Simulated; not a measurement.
Values are calculated unless marked as measured or tabulated.
All-electron atom: Sg IV in [Rn] 5f14 6d3 (the NIST ground configuration). Code: a radial shooting solver on a logarithmic mesh with Libxc functionals. Model: Dirac Kohn-Sham, PBEsol, spin-unpolarised, spherical densities, point nucleus; open shells fill j = l - 1/2 first.

Spin-orbit splittings of the eigenvalues, e(l+1/2) - e(l-1/2), with zeta = 2 splitting/(2l+1) and mean radii in bohr:

shell,occ.,splitting (eV),zeta (eV),<r> j=l-1/2,<r> j=l+1/2
2p,6,7992,5328,0.03520,0.04758
3p,6,1909,1273,0.1092,0.1313
3d,10,346.6,138.7,0.1122,0.1184
4p,6,531.6,354.4,0.2487,0.2899
4d,10,90.24,36.09,0.2821,0.2934
4f,14,25.89,7.399,0.2738,0.2792
5p,6,145.2,96.83,0.5177,0.6019
5d,10,21.01,8.403,0.6470,0.6742
5f,14,3.705,1.059,0.8520,0.8757
6p,6,25.42,16.95,1.179,1.429
6d,3,1.873,0.7492,1.928,2.033

Time and hardware: the calculation behind this took 0.18 s (wall time) on one thread (processor not recorded).
